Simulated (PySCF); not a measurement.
B(F)(Cl)2(NH3) (BCl2FH3N), SMILES FB(Cl)Cl.N (of its parts, which are bonded in the computed structure), neutral, multiplicity 1. Atoms are numbered in the order given.

```xyz
8

B      0.2177     0.2330     0.0000
F      1.4152     0.8817     0.0000
Cl    -0.1160    -0.7093     1.5518
Cl    -0.1160    -0.7093    -1.5518
N     -0.9149     1.4258     0.0000
H     -1.8530     1.0174     0.0000
H     -0.8124     2.0090     0.8365
H     -0.8124     2.0090    -0.8365
```
Charge 0, spin multiplicity 1.

Geometry optimised at B3LYP-D3(BJ)/def2-SVP. The structure was generated by enumeration; whether it is a known compound was not checked.

Method: PySCF 2.14.0 with TDDFT-LC-ωPBE/def2-SVPD.

Vertical excitations. Isolated molecule, no solvent. State labels are in the subgroup Cs.

| state | symmetry | energy (eV) | λ (nm) | f | main pairs |
|---|---|---|---|---|---|
| S1 | A" | 8.09 | 153 | 0.026 | HOMO→LUMO 87 % |
| S2 | A" | 8.45 | 147 | 0.006 | HOMO−1→LUMO 84 % |
| S3 | A' | 8.63 | 144 | 0.162 | HOMO−2→LUMO 84 % |
| S4 | A' | 8.82 | 141 | 0.095 | HOMO−3→LUMO 71 %, HOMO→LUMO+2 18 % |
| S5 | A" | 9.04 | 137 | 0.046 | HOMO→LUMO+1 29 %, HOMO→LUMO+5 28 %, HOMO→LUMO+12 9 %, HOMO−3→LUMO+4 9 % |
| S6 | A" | 9.31 | 133 | 0.003 | HOMO−1→LUMO+1 26 %, HOMO−1→LUMO+5 25 %, HOMO−2→LUMO+4 17 %, HOMO−1→LUMO+12 10 % |
| S7 | A' | 9.38 | 132 | 0.004 | HOMO→LUMO+4 43 %, HOMO−3→LUMO+1 14 %, HOMO−3→LUMO+5 10 % |
| S8 | A' | 9.42 | 132 | 0.013 | HOMO−1→LUMO+4 26 %, HOMO−2→LUMO+1 22 %, HOMO−2→LUMO+5 17 %, HOMO−2→LUMO+12 6 % |
| S9 | A" | 9.67 | 128 | 0.003 | HOMO→LUMO+1 38 %, HOMO→LUMO+3 33 %, HOMO→LUMO+5 11 % |
| S10 | A" | 9.76 | 127 | 0.015 | HOMO−4→LUMO 75 % |
| T1 | A" | 7.97 | 155 | 0 | HOMO→LUMO 83 % |
| T2 | A" | 8.28 | 150 | 0 | HOMO−1→LUMO 78 % |
| T3 | A' | 8.34 | 149 | 0 | HOMO−2→LUMO 76 % |
| T4 | A" | 8.44 | 147 | 0 | HOMO→LUMO+5 29 %, HOMO→LUMO+1 17 %, HOMO→LUMO+12 17 %, HOMO→LUMO+9 9 % |
Triplets are in the Tamm–Dancoff approximation, which puts them higher than full response would, so one can lie above its singlet here.
